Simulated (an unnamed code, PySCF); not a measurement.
C2H8FNSi2. Atoms are numbered in the order given.

```xyz
14

F      0.0751     0.2291    -1.3307
C      0.8294     0.7249    -0.2329
Si     2.2987    -0.4904     0.0378
N      0.1093     0.8509     0.9635
C     -1.0847     0.4297     1.1292
Si    -2.2770    -0.4298    -0.1028
H      1.1953     1.7226    -0.5362
H      3.2171     0.0561     1.0724
H      1.7212    -1.7894     0.4750
H      3.0223    -0.6510    -1.2532
H     -1.4875     0.5834     2.1463
H     -3.5015    -0.7389     0.6958
H     -2.6664     0.4655    -1.2252
H     -1.7143    -1.7101    -0.6108
```

Geometry optimised at B3LYP-D3(BJ)/def2-SVP. The structure was generated by enumeration; whether it is a known compound was not checked. Other conformers were not sampled.

Vertical ionisation energy (IE) and electron affinity (EA) in eV. Rows of orbital energies are one-electron estimates. Where ΔSCF, EOM or ADC give a negative EA the extra electron is unbound and the value depends on the basis.

```tsv
level	IE	EA
−ε(HOMO), −ε(LUMO), M06-2X/def2-TZVP (PySCF)	8.81	0.36
−ε(HOMO), −ε(LUMO), PBE/def2-TZVP (PySCF)	6.16	2.34
ΔSCF, PBE0/def2-SVPD (unnamed code), final states of multiplicity 2 and 2	9.52	-0.30
ΔSCF, PBE/def2-SVPD (unnamed code), final states of multiplicity 2 and 2	9.25	-0.21
```

What vertical singlet–triplet gap does ΔSCF give with PBE0/def2-SVPD (unnamed code) and with PBE/def2-SVPD (unnamed code)? (The exact figures need the calculation; the answer reports its results.)

3.61 and 3.55 eV (triplet above singlet where positive).
